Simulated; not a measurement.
The mean radii <r> (bohr) of the occupied orbitals of an atom or ion are listed with their occupations. All-electron calculation, Dirac Kohn-Sham, PBE, spin-unpolarised, spherical densities, finite nucleus; Fermi nuclear charge, rms radius of each element as measured or else 0.836 A^(1/3) + 0.57 fm. Program: a radial shooting solver on a logarithmic mesh with Libxc functionals.

| orbital | occ. | <r> |
|---|---|---|
| 1s1/2 | 2 | 0.008827 |
| 2s1/2 | 2 | 0.03613 |
| 2p1/2 | 2 | 0.02738 |
| 2p3/2 | 4 | 0.04195 |
| 3s1/2 | 2 | 0.09677 |
| 3p1/2 | 2 | 0.08867 |
| 3p3/2 | 4 | 0.1147 |
| 3d3/2 | 4 | 0.09740 |
| 3d5/2 | 6 | 0.1042 |
| 4s1/2 | 2 | 0.2079 |
| 4p1/2 | 2 | 0.2025 |
| 4p3/2 | 4 | 0.2492 |
| 4d3/2 | 4 | 0.2400 |
| 4d5/2 | 6 | 0.2518 |
| 4f5/2 | 6 | 0.2306 |
| 4f7/2 | 8 | 0.2361 |
| 5s1/2 | 2 | 0.4077 |
| 5p1/2 | 2 | 0.4112 |
| 5p3/2 | 4 | 0.4998 |
| 5d3/2 | 4 | 0.5220 |
| 5d5/2 | 6 | 0.5467 |
| 6s1/2 | 2 | 0.8059 |
| 6p1/2 | 2 | 0.8449 |
| 5f5/2 | 6 | 0.6060 |
| 5f7/2 | 8 | 0.6201 |
| 6p3/2 | 4 | 1.054 |
| 6d3/2 | 4 | 1.254 |
| 6d5/2 | 6 | 1.332 |
| 7s1/2 | 1 | 1.779 |
| 7p1/2 | 2 | 2.026 |
| 7p3/2 | 4 | 2.746 |
| 7d3/2 | 0.4 | 6.612 |
| 7d5/2 | 0.6 | 7.596 |

Name the element and its charge. Open shells, if any, are shared by 2j + 1.

Answer. Z = 118, oganesson, charge 0: Og in [Rn] 5f14 6d10 7s1 7p6 7d1. The 1s radius gives Z: for a bare nucleus <r> = (2 gamma + 1)/(2Z) with gamma = sqrt(1 - (Z/c)^2), 0.008546 bohr for Z = 118, and screening makes it slightly larger (0.008827 here). The occupations add up to 118, and the charge is Z minus that.

The run behind this took 0.29 s on one thread (processor not recorded).
